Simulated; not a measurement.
Calculated with an electronic-structure code (gas phase, PBE0-D4/def2-TZVP geometries, no zero-point term in ΔE). CBS: MP2 limit from def2 TZ/QZ plus the TZ coupled-cluster correction, frozen cores. This one scheme is used for every species. DFT in def2-TZVPP. B3LYP here is the variant with VWN-RPA as its local correlation; programs differ in this. One conformer a species, not always the lowest.

Reaction (ligand exchange at the Si–C bond): `C[SiH](S)CCl` + NH₃ → `N[SiH](S)CCl` + CH₄

`C[SiH](S)CCl`:

Z-matrix (Å, degrees):
```
C
Si 1 1.864
H 1 1.092 2 111.1
H 1 1.092 2 110.6 3 -120.1
H 1 1.093 2 110.6 3 120.4
S 2 2.135 1 107.1 3 59.3
C 2 1.886 1 110.5 3 -60.3
H 2 1.486 1 111.3 3 -179.1
H 6 1.345 2 93.6 1 -174.4
Cl 7 1.786 2 110.0 1 179.7
H 7 1.090 2 111.8 1 60.3
H 7 1.092 2 111.4 1 -61.6
```

NH₃:

Cartesian coordinates in Å:
```
N -0.073 0.248 0.112
H 0.932 0.129 0.085
H -0.450 -0.529 0.641
H -0.409 0.151 -0.838
```

`N[SiH](S)CCl`:

Z-matrix (Å, degrees):
```
Si
S 1 2.142
C 1 1.882 2 109.0
N 1 1.709 2 118.2 3 -120.9
H 1 1.483 2 103.2 3 118.1
H 2 1.345 1 93.7 3 54.6
Cl 3 1.791 1 109.2 2 -68.8
H 3 1.090 1 111.7 2 173.0
H 3 1.089 1 112.1 2 50.0
H 4 1.009 1 117.9 2 78.8
H 4 1.008 1 119.7 2 -60.9
```

CH₄:

Cartesian coordinates in Å:
```
C 0.000 0.000 0.000
H -0.624 0.878 -0.165
H 1.045 0.303 0.054
H -0.133 -0.700 -0.824
H -0.288 -0.480 0.935
```

```json
{"level": "PBE-D4", "ΔE (kJ/mol)": "-59.0", "difference from CCSD(T)/CBS": "2.8"}
{"level": "B2PLYP", "ΔE (kJ/mol)": "-65.8", "difference from CCSD(T)/CBS": "-4.0"}
{"level": "PBE", "ΔE (kJ/mol)": "-58.8", "difference from CCSD(T)/CBS": "3.0"}
{"level": "r2SCAN", "ΔE (kJ/mol)": "-64.5", "difference from CCSD(T)/CBS": "-2.7"}
{"level": "PBE0", "ΔE (kJ/mol)": "-59.8", "difference from CCSD(T)/CBS": "2.0"}
{"level": "B3LYP", "ΔE (kJ/mol)": "-65.9", "difference from CCSD(T)/CBS": "-4.1"}
{"level": "HF/def2-TZVPP", "ΔE (kJ/mol)": "-70.5", "difference from CCSD(T)/CBS": "-8.7"}
{"level": "SCS-MP2/def2-QZVPP", "ΔE (kJ/mol)": "-64.6", "difference from CCSD(T)/CBS": "-2.8"}
{"level": "MP2/CBS(def2)", "ΔE (kJ/mol)": "-63.3", "difference from CCSD(T)/CBS": "-1.5"}
{"level": "CCSD/CBS(def2)", "ΔE (kJ/mol)": "-62.4", "difference from CCSD(T)/CBS": "-0.6"}
{"level": "CCSD(T)/CBS", "ΔE (kJ/mol)": "-61.8", "difference from CCSD(T)/CBS": "0"}
```

Largest T1 diagnostic among the species: 0.010.

In def2-TZVPP, CCSD(T) changes the Hartree–Fock value by +8.5 kJ/mol (the triples alone add +0.6 kJ/mol) and MP2 changes it by +6.9 kJ/mol.

CCSD(T)/CBS has its own doubt, a few kJ/mol and more with outer-core shells, so smaller differences from it don't rank the levels.

Wall times of runs on species here (4 to 12 atoms): PBE-D4/def2-TZVPP single point (4 runs), 0.3 to 2.9 s each on 2 to 4 threads; PBE0-D4/def2-TZVPP single point (4 runs), 0.25 to 4.4 s each on 2 to 4 threads; PBE0-D4/def2-TZVP vibrational analysis (2 runs), 1.7 to 7.5 s each on 2 threads; PBE0-D4/def2-TZVP relaxation (4 runs), 0.85 to 38 s each on 2 to 4 threads; MP2/def2-QZVPP single point (2 runs), 25 to 32 s each on 4 threads; CCSD(T)/def2-TZVPP single point (4 runs), 0.55 s to 3.4 min each on 2 to 4 threads. They ran on AMD EPYC 7R13 or Arm Neoverse V2 (where recorded). Some hosts were shared, and the program was a development build.
